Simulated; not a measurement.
Species: the praseodymium ion Pr2+. Configuration: [Kr] 4d10 4f3 5s1.75 5p6 5d0.25 (fractional occupations, a model configuration). All-electron calculation, scalar-relativistic Kohn-Sham, exchange-only B88, spin-polarised, spherical densities, point nucleus; open shells are filled with parallel spins first (spin-orbit coupling, left out, can overturn this in heavy ions). Program: a radial shooting solver on a logarithmic mesh with Libxc functionals.

Unscreened Slater integrals over Kohn-Sham orbitals (eV). They are taken over the spin-up orbitals. Empty in this configuration: 6s.

integral     value
F0(5d,5d)   9.3369
F2(5d,5d)   4.8465
F4(5d,5d)   3.1895
F0(5d,4f)   11.740
F2(5d,4f)   3.3297
F4(5d,4f)   1.7337
G1(5d,4f)   2.0873
G3(5d,4f)   1.5317
G5(5d,4f)   1.1306
F0(5d,5p)   10.943
F2(5d,5p)   5.1479
G1(5d,5p)   5.8918
G3(5d,5p)   3.6290
F0(5d,5s)   11.335
G2(5d,5s)   3.6110
F0(5d,6s)   7.4114
G2(5d,6s)   2.2911
F0(4f,4f)   22.825
F2(4f,4f)   10.380
F4(4f,4f)   6.4230
F6(4f,4f)   4.5961
F0(4f,5p)   16.272
F2(4f,5p)   6.1784
G2(4f,5p)   3.8096
G4(4f,5p)   2.8255
F0(4f,5s)   18.133
G3(4f,5s)   4.1297
F0(4f,6s)   8.3871
G3(4f,6s)  0.46758
F0(5p,5p)   14.075
F2(5p,5p)   7.5842
F0(5p,5s)   15.058
G1(5p,5s)   10.061
F0(5p,6s)   8.0159
G1(5p,6s)  0.70482
F0(5s,5s)   16.342
F0(5s,6s)   8.1634
G0(5s,6s)  0.39430
F0(6s,6s)   6.5383

Derived for the open shells (J is the average intra-shell exchange parameter used in DFT+U). 4f: F4/F2 = 0.619, F6/F2 = 0.443, J = (286 F2 + 195 F4 + 250 F6)/6435 = 0.8345 eV. 5d: Racah B = F2/49 - 5 F4/441 = 0.06275 eV, C = 35 F4/441 = 0.2531 eV, C/B = 4.03, F4/F2 = 0.658, J = (F2 + F4)/14 = 0.5740 eV.

Timing: the calculation behind this needed 0.4 s of wall time on one thread of Arm Neoverse N1. The host was shared with other jobs.
